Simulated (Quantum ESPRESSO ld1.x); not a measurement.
Results of a calculation; reference values are marked as such.
Q: These are the eigenvalues of the occupied orbitals of an atom or ion with whole-number occupations (eV). Code: ld1.x of Quantum ESPRESSO 7.5. Model: Dirac Kohn-Sham, PBEsol, spin-unpolarised, spherical densities, point nucleus.

| orbital | eigenvalue |
|---|---|
| 1s1/2 | -146199.074 |
| 2s1/2 | -28323.609 |
| 2p1/2 | -27372.672 |
| 2p3/2 | -21205.665 |
| 3s1/2 | -7353.178 |
| 3p1/2 | -6924.654 |
| 3p3/2 | -5468.962 |
| 3d3/2 | -4823.616 |
| 3d5/2 | -4546.732 |
| 4s1/2 | -1970.068 |
| 4p1/2 | -1772.636 |
| 4p3/2 | -1375.585 |
| 4d3/2 | -1072.297 |
| 4d5/2 | -1002.393 |
| 4f5/2 | -602.561 |
| 4f7/2 | -583.025 |
| 5s1/2 | -455.217 |
| 5p1/2 | -373.584 |
| 5p3/2 | -269.661 |
| 5d3/2 | -152.407 |
| 5d5/2 | -137.148 |
| 6s1/2 | -64.380 |
| 6p1/2 | -40.223 |
| 6p3/2 | -24.585 |
| 5f5/2 | -9.047 |
| 5f7/2 | -6.905 |
| 7p1/2 | -2.444 |

Which element is it, and in what charge state? The configuration may be excited. Open shells, if any, fill j = l - 1/2 first.

A: Z = 101, mendelevium, charge 0: Md in [Rn] 5f13 7p2. The list shows which subshells hold electrons but not how many an open one holds; the 1s level, -5372.7 hartree, gives Z - s = 103.7 by -(Z - s)^2/2, which with screening and relativity narrows Z to a few neighbours, and the depths of the outer levels then fix element, charge and occupations together.

The calculation behind this took 2.3 s of wall time on one thread (processor not recorded).
